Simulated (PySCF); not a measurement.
Constitutional and geometric isomers with formula C2H5NSi. Isolated molecules, 0 K electronic values unless said otherwise. One relaxed conformer stands for each flexible species; it need not be the lowest. Strings in code marks are SMILES.

Computed with PBE-D3(BJ)/def2-TZVP // B3LYP-D3(BJ)/def2-TZVP (PySCF). Excitations are Tamm–Dancoff values on a coarser integration grid. The basis has no diffuse functions, so Rydberg states are missing or too high.

```csv
species,LUMO (eV),dipole moment (D),brightest of the four lowest singlets (TDA) (eV),HOMO–LUMO gap (eV),S1 excitation (TDA) (eV),S1 oscillator strength
`C#CN[SiH3]`,-0.80,1.43,6.01,4.54,4.61,0.000
`C(N=C)=[SiH2]` (C–N–C–Si torsion 180°),-2.67,–,4.67,2.73,3.22,0.000
`[SiH3]C#CN`,-0.71,3.00,–,4.72,4.78,0.000
`N1C=[SiH]C1`,-2.15,3.53,4.16,2.46,4.16,0.217
`[SiH2](N)C#C`,-1.13,–,–,5.09,5.31,0.047
`CN=C=[SiH2]`,-1.67,5.65,4.41,2.96,3.06,0.001
```
